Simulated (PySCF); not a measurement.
Calculation: r2SCAN-D4/def2-TZVP (PySCF). Isolated molecules, 0 K electronic values unless said otherwise. One relaxed conformer stands for a flexible species; it need not be the lowest. 

Reference species (SMILES): `[H]/N=C/N=C` (C–N–C–N torsion 52°) (neutral, multiplicity 1).

```json
{
  "HOMO": "-6.66 eV",
  "S1 oscillator strength": "0.010"
}
```

Changed species: `NC#CN`.

Task: What does the change do to the HOMO and S1 oscillator strength?

Result: the HOMO rises by 1.71 eV, to -4.95 eV; the S1 oscillator strength hardly moves.
